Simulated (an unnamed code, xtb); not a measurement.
One start relaxed at several levels (xtb for GFN2-xTB, else the unnamed code in def2-TZVP; the unnamed code runs restricted): CH6F2Si2 (intended: SMILES F[SiH2][C@H](F)[SiH3]), force-field geometry of the drawing.

```xyz
11

F     -0.3050     0.3884    -2.3442
Si    -0.7508     1.0494    -0.8580
C      0.4491     0.4982     0.4633
F      1.7271     0.8944     0.1192
Si     0.3969    -1.3613     0.6283
H     -2.1075     0.6028    -0.5079
H     -0.7298     2.5165    -0.9514
H      0.1675     0.9607     1.4314
H      1.3391    -1.7843     1.6747
H     -0.9630    -1.7842     0.9951
H      0.7762    -1.9806    -0.6505
```
Charge 0, spin multiplicity 1.

Bonds are judged by distance (1.2 times the sum of covalent radii, 1.32 for bridging hydrogen, 1.5 where pieces are held stiffly; atoms across a flat four-ring of two O, N, S or halogen bridges, and doubly bridged s-block atoms, are not joined).

```tsv
level	first stationary point	lowering from it (kcal/mol)	final structure	point group	C–F bonds (Å)	C–Si bonds (Å)	F–Si bonds (Å)	lowest mode (cm⁻¹)	rough cost (core-s, shared machine)
GFN2-xTB	minimum	0.0	same bonds	C1	1.404	1.910 to 1.923	1.609	43	-
PBE	minimum	0.0	same bonds	C1	1.427	1.891 to 1.912	1.619	55	100
PBE0	minimum	0.0	same bonds	C1	1.406	1.880 to 1.900	1.600	56	300
```

GFN2-xTB: Another start of this set ends 0.56 kcal/mol lower at this level (same bonds; that end against this one: another conformation, F–C–Si–F torsions 179° against 85°; C1).
